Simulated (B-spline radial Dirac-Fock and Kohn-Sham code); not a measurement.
Calculated with an atomic code on a B-spline grid, using relaxed Dirac-Fock hole states (ΔSCF) with Breit and QED corrections and a finite nucleus. Free neutral atoms.

Question: Order these X-ray lines by photon energy, lowest first.
A. Bi Kβ2''
B. W Kβ1
C. At Kβ2'
D. Yb Kβ1
E. Lu Kβ3
F. Fr Kα1

Answer: D (59373.9 eV), E (61042.5 eV), B (67236.1 eV), F (86098.9 eV), A (89708.9 eV), C (94960.8 eV).
